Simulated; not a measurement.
Geometry optimisation, DFT PBE-D3(BJ), scalar-relativistic, plane waves, PAW.

Input:

```yaml
crystal:
  lattice:
    - [7.14, 0.0, 0.0]
    - [-3.57, 6.183421, 0.0]
    - [0.0, 0.0, 15.9]
  atoms:
    - { symbol: Pt, position: [0.0, 0.0, 0.1540881] }
    - { symbol: S, position: [0.3333333, 0.1666667, 0.245283] }
    - { symbol: S, position: [0.1666667, 0.3333333, 0.0628931] }
    - { symbol: Pt, position: [0.0, 0.5, 0.1540881] }
    - { symbol: S, position: [0.3333333, 0.6666667, 0.245283] }
    - { symbol: S, position: [0.1666667, 0.8333333, 0.0628931] }
    - { symbol: Pt, position: [0.5, 0.0, 0.1540881] }
    - { symbol: S, position: [0.8333333, 0.1666667, 0.245283] }
    - { symbol: S, position: [0.6666667, 0.3333333, 0.0628931] }
    - { symbol: Pt, position: [0.5, 0.5, 0.1540881] }
    - { symbol: S, position: [0.8333333, 0.6666667, 0.245283] }
    - { symbol: S, position: [0.6666667, 0.8333333, 0.0628931] }
    - { symbol: C, position: [0.8535034, 0.410621, 0.2955975] }
    - { symbol: O, position: [0.8535034, 0.410621, 0.3685535] }
basis:
  ecutwfc: 420.0
kpoints:
  mp_grid: { grid: [2, 2, 1] }
hamiltonian:
  xc: pbe
  dispersion: d3bj
scf:
  occupations: { method: gaussian, width: 0.05 }
  lower_state_search: "off"
relax:
  f_tol: 0.03
  max_steps: 60
  adjacent_minimum: "off"
```

Launched with:

```bash
$ dft run input.yaml --threads 2 --pin off --max-ram 5120MiB --backend cpu --events-out ev --progress --plain --runs-dir out
```

Question: Where does it end, and by what steps?

Answer: It converged. The force dipped under the threshold on the way, but the program's further checks kept it going. Limits of this set-up: slab without dipole correction. After 19 steps the energy has fallen by 4.155 eV; C13 moved furthest, 1.57 Å. Parted: Pt4–C13, S8–C13, S11–C13.

```
step  energy less start (eV)  largest force component (eV/Å)  accepted
   0                  0.0000                           2.486       yes
   1                 -2.4983                           4.452       yes
   2                 -3.1210                           4.191       yes
   3                 -3.5658                           3.494       yes
   4                 -3.8895                           0.971       yes
   5                 -4.0339                           0.898       yes
   6                 -4.0978                           0.323       yes
   7                 -4.1309                           0.215       yes
   8                 -4.1479                           0.194       yes
   9                 -4.1495                           0.222       yes
  10                 -4.1496                           0.474       yes
  11                 -4.1539                           0.067       yes
  12                 -4.1544                           0.008       yes
  13                 -4.1519                           0.463        no
  14                 -4.1545                           0.119       yes
  15                 -4.1549                           0.013       yes
  16                 -4.1550                           0.041       yes
  17                 -4.1551                           0.039       yes
  18                 -4.1552                           0.022       yes
  19                 -4.1552                           0.022       yes
```

```xyz
14
Lattice="7.1400 0.0000 0.0000 -3.5700 6.1834 0.0000 0.0000 0.0000 15.9000" Properties=species:S:1:pos:R:3
Pt 0.035 0.003 2.233
S 1.809 1.027 3.476
S 0.034 2.074 1.019
Pt -1.752 3.093 2.256
S 0.033 4.124 3.486
S -1.742 5.150 1.019
Pt 3.603 0.002 2.257
S 5.399 1.025 3.471
S 3.603 2.063 1.028
Pt 1.818 3.093 2.257
S 3.602 4.137 3.471
S 1.810 5.150 1.017
C 4.036 2.304 6.139
O 4.818 2.752 6.831
```

The run took 95 s on 2 threads of Arm Neoverse V2 (shared host), peak memory 1.1 GiB.
